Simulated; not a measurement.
Values are calculated unless marked as measured or tabulated.
The astatine ion At+, configuration [Hg] 6p4.

Code: a radial shooting solver on a logarithmic mesh with Libxc functionals. Model: scalar-relativistic Kohn-Sham, r2SCAN, spin-polarised, spherical densities, finite nucleus; open shells are filled with parallel spins first (spin-orbit coupling, left out, can overturn this in heavy ions); meta-GGA in the generalised Kohn-Sham scheme; Fermi nuclear charge, rms radius 5.5391 fm.

Energy parts (hartree):
part                       energy
total                 -22862.3008
kinetic                26102.3768
electron-nucleus      -57243.9612
Hartree                 8690.7143
exchange-correlation    -411.4308

Orbitals (lengths in bohr, moments of r in powers of bohr; <r^-3> diverges for s and p1/2; r(90%) holds 90 % of the orbital's charge):
orbital	occ.	eigenvalue (hartree)	<1/r>	<r^-3>	r(90%)
1s up	1	-3527.239	107.2	-	0.0281
1s down	1	-3527.236	107.2	-	0.0281
2s up	1	-640.9263	25.23	-	0.100
2s down	1	-640.9261	25.23	-	0.100
2p up	3	-545.2229	21.86	34190	0.0961
2p down	3	-545.2217	21.86	34190	0.0961
3s up	1	-157.1015	9.353	-	0.243
3s down	1	-157.1008	9.353	-	0.243
3p up	3	-129.8388	8.381	8061	0.252
3p down	3	-129.8377	8.381	8061	0.252
3d up	5	-103.2048	7.832	952.0	0.237
3d down	5	-103.2038	7.832	952.0	0.237
4s up	1	-37.53590	4.038	-	0.520
4s down	1	-37.53386	4.038	-	0.520
4p up	3	-28.57116	3.615	2020	0.561
4p down	3	-28.56911	3.615	2020	0.561
4d up	5	-18.52581	3.255	213.6	0.603
4d down	5	-18.52345	3.256	213.6	0.603
4f up	7	-7.55670	2.881	44.91	0.657
4f down	7	-7.55399	2.882	44.92	0.657
5s up	1	-7.30792	1.733	-	1.12
5s down	1	-7.30170	1.732	-	1.12
5p up	3	-4.72578	1.495	405.4	1.28
5p down	3	-4.72188	1.494	404.8	1.28
5d up	5	-1.82483	1.170	30.85	1.67
5d down	5	-1.81654	1.175	31.08	1.66
6s up	1	-1.07196	0.6638	-	2.80
6s down	1	-1.00914	0.6746	-	2.78
6p up	3	-0.56941	0.5158	45.84	3.58
6p down	1	-0.49970	0.5129	45.77	3.65

The highest occupied level is 6p down at -13.598 eV. The spin density at the nucleus is -19.07 e/bohr^3 (1s -1.49, 2s 0.69, 3s 0.96, 4s 0.89, 5s 4.10, 6s -24.23).

Run time: the calculation behind this took 0.27 s of wall time on one thread (processor not recorded).
